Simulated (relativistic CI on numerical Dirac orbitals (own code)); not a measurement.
Radial Dirac CI calculation of Ac30+.

Command:

```sh
python run_levels.py task.json out
```

Input:

```
atom Ac  Z=89  charge=30  electrons=59
nucleus A=227  rms_radius_fm=5.6697
hamiltonian dirac-coulomb  breit=off  qed=on  c_scale=1
orbitals kli  potential=per-configuration
slater_scale 1
correlation none
mixing on
grid step=0.0125 r_max=4.8
scf mixing=0.4 start=previous max_iterations=150 tolerance=2e-08 node_fill=0.05
configurations
  [Kr] 4d10 4f13
end
```

Output:

```
SCF 1: [Kr] 4d10 4f13
 iter      energy (Ha)   residual   last orbital (Ha)
    1    -25171.268256   4.59e+00    -31.01997
    2    -25322.384014   1.38e+00    -37.58612
    3    -25346.776682   1.65e-01    -42.23702
    4    -25347.096334   5.96e-02    -42.39281
    5    -25347.100948   5.15e-03    -42.26251
    6    -25347.101290   1.23e-03    -42.22235
    7    -25347.101479   1.88e-04    -42.22758
    8    -25347.101485   4.76e-05    -42.22848
    9    -25347.101486   3.20e-06    -42.22881
   10    -25347.101486   1.71e-08    -42.22879
orbital energies (Ha): 3d5/2 -148.8977  4s -76.5230  4p1/2 -71.1547  4p3/2 -63.9322  4d3/2 -55.2738  4d5/2 -53.8980  4f5/2 -42.5939  4f7/2 -42.2288
configuration averages (Ha): Dirac-Coulomb, Breit, QED
  4f13                        -25347.101486    0.000000   23.200359
levels: no., configuration, term, J, E (cm-1), weight
   1 4f13                   2F*  7/2              0.0  1.00
   2 4f13                   2F*  5/2          76688.8  1.00
lowest total energy -25324.050879 Ha
end: converged
```

Against the reference input this run has: Breit term off, start potential previous. The reference run ends at -25291.093208 Ha with Breit and QED terms.
